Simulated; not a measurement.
Reaction (cleavage of the Ge–Si bond): `[GeH3][SiH]1CN1` + `O[SiH](F)S` → `O[SiH](F)[S][GeH3]` + `C1N[SiH2]1`

Gas-phase electronic energies from the program, PBE0-D4/def2-TZVP geometries. CCSD(T)/CBS adds triple-zeta CCSD(T) − MP2 to the extrapolated MP2 energy (def2 sets, frozen cores). Functionals use def2-TZVPP. B3LYP here is the variant with VWN-RPA as its local correlation; programs differ in this. For Ge outer-core shells are correlated without core-valence functions, which leaves a few kJ/mol of doubt a bond. Scalar relativity is left out up to krypton. Each species was taken in one conformer, which may not be the lowest.

`[GeH3][SiH]1CN1`:

Cartesian coordinates in Å:
```
Ge -1.777 -0.264 0.973
Si 0.195 -0.572 -0.294
C 1.154 0.788 -1.075
N 1.593 0.298 0.258
H -3.011 -0.671 0.149
H -1.902 1.215 1.364
H -1.749 -1.120 2.249
H 0.384 -1.918 -0.897
H 0.822 1.823 -1.083
H 1.772 0.528 -1.933
H 2.518 -0.106 0.291
```

`O[SiH](F)S`:

Z-matrix (Å, degrees):
```
Si
F 1 1.594
S 1 2.124 2 107.3
O 1 1.624 2 112.2 3 -119.5
H 1 1.470 2 107.1 3 123.8
H 3 1.344 1 93.3 2 34.3
H 4 0.959 1 118.6 2 71.2
```

`O[SiH](F)[S][GeH3]`:

```xyz
10

O    -0.379    1.596    0.367
Si    0.744    0.673    1.113
F     0.027   -0.049    2.345
S     1.508   -0.697   -0.279
Ge   -0.400   -1.166   -1.359
H    -1.006    2.072    0.915
H     1.858    1.451    1.688
H    -1.538   -1.336   -0.347
H    -0.105   -2.489   -2.077
H    -0.709   -0.055   -2.366
```

`C1N[SiH2]1`:

Z-matrix (Å, degrees):
```
C
Si 1 1.829
N 1 1.494 2 61.5
H 1 1.090 2 117.4 3 107.8
H 1 1.087 2 123.6 3 -101.3
H 2 1.481 1 117.8 3 -107.7
H 2 1.478 1 124.7 3 97.4
H 3 1.009 1 116.0 2 119.2
```

| level | ΔE (kJ/mol) | difference from CCSD(T)/CBS |
| --- | --- | --- |
| PBE-D4 | -20.1 | 9.0 |
| r2SCAN-D4 | -26.4 | 2.7 |
| PBE0-D4 | -24.8 | 4.3 |
| B3LYP-D4 | -29.3 | -0.2 |
| ωB97X-V | -31.2 | -2.1 |
| ωB97M-V | -32.5 | -3.4 |
| B2PLYP | -29.4 | -0.3 |
| PBE | -17.4 | 11.7 |
| r2SCAN | -25.9 | 3.2 |
| PBE0 | -22.6 | 6.5 |
| B3LYP | -24.9 | 4.2 |
| HF/def2-TZVPP | -41.3 | -12.2 |
| MP2/def2-TZVPP | -35.4 | -6.3 |
| SCS-MP2/def2-TZVPP | -36.0 | -6.9 |
| CCSD/def2-TZVPP | -29.6 | -0.5 |
| CCSD(T)/def2-TZVPP | -29.1 | 0.0 |
| HF/def2-QZVPP | -41.5 | -12.4 |
| MP2/def2-QZVPP | -35.4 | -6.3 |
| SCS-MP2/def2-QZVPP | -36.4 | -7.3 |
| HF/CBS(def2) | -41.5 | -12.4 |
| MP2/CBS(def2) | -35.4 | -6.3 |
| CCSD/CBS(def2) | -29.6 | -0.5 |
| CCSD(T)/CBS | -29.1 | 0 |

Largest T1 diagnostic among the species: 0.013.

From PBE to PBE0 (25 % exact exchange), in def2-TZVPP and without D4, ΔE moves by −5.2 kJ/mol. In def2-TZVPP, CCSD(T) changes the Hartree–Fock value by +12.2 kJ/mol (the triples alone add +0.6 kJ/mol) and MP2 changes it by +5.9 kJ/mol. The D4 term adds −4.4 kJ/mol with B3LYP and −2.2 kJ/mol with PBE0; it sums over pairs of atoms, weighted by their polarisabilities, and B3LYP, whose exchange is more repulsive, gets the larger term.

CCSD(T)/CBS has its own doubt, a few kJ/mol and more with outer-core shells, so smaller differences from it don't rank the levels.

Wall-clock times of runs on species here (7 to 11 atoms): PBE-D4/def2-TZVPP single point (4 runs), 2.1 to 2.8 s each; r2SCAN-D4/def2-TZVPP single point (4 runs), 4 to 5.5 s each; wB97X-V/def2-TZVPP single point (4 runs), 6 to 9 s each; wB97M-V/def2-TZVPP single point (4 runs), 8 to 13 s each; PBE0-D4/def2-TZVP relaxation (4 runs), 21 to 56 s each; CCSD(T)/def2-TZVPP single point (4 runs), 26 s to 3 min each. They ran on 2 to 4 threads of various Arm Neoverse and Intel Xeon processors. The hosts were shared with other jobs. The program was a development build.
